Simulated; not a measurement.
C4H10O, SMILES CC(C)(C)O.

Geometry optimised at PBE0-D3(BJ)/def2-SVP. One conformer was computed; it need not be the lowest.

Two levels are set side by side: PBE/def2-TZVPD and PBE0/def2-TZVPD. Energy differences of separate SCF runs at the same geometry; the states with an electron removed or added have multiplicity 2 and 2. Differences are taken from unrounded values.

| quantity | PBE0 | PBE | PBE minus PBE0 |
|---|---|---|---|
| vertical ionisation energy (eV) | 10.00 | 9.71 | -0.28 |
| vertical singlet–triplet gap (eV) | 6.51 | 6.17 | -0.34 |
